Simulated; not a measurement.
Species: In31+. Configuration: [He] 2s2 2p5.75 3s2 3p6 4p0.25 (fractional occupations, a model configuration). Calculated with a radial shooting solver on a logarithmic mesh with Libxc functionals: non-relativistic Kohn-Sham, BLYP, spin-polarised, spherical densities, point nucleus; open shells are filled with parallel spins first (spin-orbit coupling, left out, can overturn this in heavy ions); relativity is left out, which matters for an element this heavy.

Normalised radial functions P(r) = r R(r), r in bohr:

```
   r/bohr * 2p up, o 4p down (the largest magnitude, 2.91, reaches the edge; | marks zero, & curves that meet)
  0.00186                             &
 0.002365                             &
 0.003006                             &
 0.003821                             &
 0.004858                             o*
 0.006176                             o*
 0.007851                             o*
 0.009981                             |o*
  0.01269                             |o *
  0.01613                             | o  *
   0.0205                             | o    *
  0.02607                             |  o      *
  0.03314                             |   o         *
  0.04212                             |    o            *
  0.05312                             |     o               *
  0.06753                             |     o                  *
  0.08585                             |    o                     *
   0.1091                             |  o                      *
   0.1387                            o|                     *
   0.1764                       o     |              *
   0.2242                    o        |        *
    0.285                      o      |   *
   0.3624                             o*
   0.4606                             *        o
   0.5856                             *             o
   0.7444                             *           o
   0.9464                             *      o
    1.203                             * o
    1.529                             &
    1.944                             &
```

2p up: eigenvalue -5245.1 eV, 0 radial nodes, <r> = 0.113 bohr, 90 % of the charge inside 0.183 bohr. 4p down (empty): eigenvalue -995.92 eV, 2 radial nodes at r = 0.129, 0.364 bohr, <r> = 0.620 bohr, 90 % of the charge inside 0.879 bohr.

The run behind this took 0.1 s on one thread of Arm Neoverse V1. The host was shared with other jobs, which can slow a run.
